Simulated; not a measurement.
`SCCS` + `BO` → `BOCCS` + H₂S  (substitution at a C–S bond)

Calculated with an electronic-structure code (gas phase, PBE0-D4/def2-TZVP geometries, no zero-point term in ΔE). CBS: MP2 limit from def2 TZ/QZ plus the TZ coupled-cluster correction, frozen cores. This one scheme is used for every species. Functionals use def2-TZVPP. B3LYP here is the variant with VWN-RPA as its local correlation; programs differ in this. One conformer a species, not always the lowest.

`SCCS`:

Cartesian coordinates in Å:
```
S -0.918 0.032 1.713
C 0.557 0.295 0.699
C 0.545 -0.423 -0.637
S -0.711 0.162 -1.800
H -1.737 0.816 0.993
H 1.383 -0.086 1.307
H 0.713 1.366 0.564
H 0.432 -1.499 -0.500
H 1.497 -0.253 -1.148
H -1.761 -0.411 -1.191
```

`BO`:

Cartesian coordinates in Å:
```
B -0.147 -0.093 -0.383
O 0.394 0.685 0.575
H -0.318 0.411 -1.454
H -0.438 -1.236 -0.153
H 0.510 0.233 1.415
```

`BOCCS`:

Z-matrix (Å, degrees):
```
C
O 1 1.419
C 1 1.513 2 109.6
H 1 1.092 2 108.0 3 119.8
H 1 1.096 2 110.1 3 -121.9
B 2 1.341 1 122.2 3 112.8
S 3 1.806 1 112.4 2 175.1
H 3 1.091 1 111.0 2 -60.9
H 3 1.092 1 109.9 2 57.9
H 6 1.196 2 117.0 1 -179.1
H 6 1.203 2 120.1 1 0.9
H 7 1.343 3 96.9 1 67.5
```

H₂S:

Cartesian coordinates in Å:
```
S 0.354 0.043 -0.506
H -0.392 0.919 0.182
H 0.038 -0.961 0.325
```

| level | ΔE (kJ/mol) |
| --- | --- |
| B3LYP-D4 | 27.2 |
| B2PLYP | 26.8 |
| PBE0 | 30.5 |
| MP2/def2-TZVPP | 36.0 |

Question: What does CCSD(T)/CBS give? (An estimate is asked.)

Answer: Computed: +31.5 kJ/mol. The listed levels differ from it by -4.3, -4.7, -1.0, 4.5 kJ/mol.

Largest T1 diagnostic among the species: 0.014.

In def2-TZVPP, CCSD(T) changes the Hartree–Fock value by +11.0 kJ/mol (the triples alone add +2.0 kJ/mol) and MP2 changes it by +20.0 kJ/mol. The D4 term adds +4.4 kJ/mol with B3LYP and +2.0 kJ/mol with PBE0; it sums over pairs of atoms, weighted by their polarisabilities, and B3LYP, whose exchange is more repulsive, gets the larger term.

CCSD(T)/CBS has its own doubt, a few kJ/mol and more with outer-core shells, so smaller differences from it don't rank the levels.

Wall times of runs on species here (3 to 12 atoms): PBE0-D4/def2-TZVPP single point (4 runs), 0.25 to 4.6 s each on 2 to 4 threads; B3LYP-D4/def2-TZVPP single point (4 runs), 0.25 to 7.5 s each on 2 to 4 threads; PBE0-D4/def2-TZVP vibrational analysis (3 runs), 2.9 s to 2.9 min each on 2 to 4 threads; PBE0-D4/def2-TZVP relaxation (4 runs), 0.6 to 47 s each on 2 to 4 threads, plus one NVIDIA H100 GPU for one of the runs. They ran on AMD EPYC 7R13 or Arm Neoverse V2 (where recorded). Some hosts and some GPUs were shared, so the times are rough. The program was a development build.
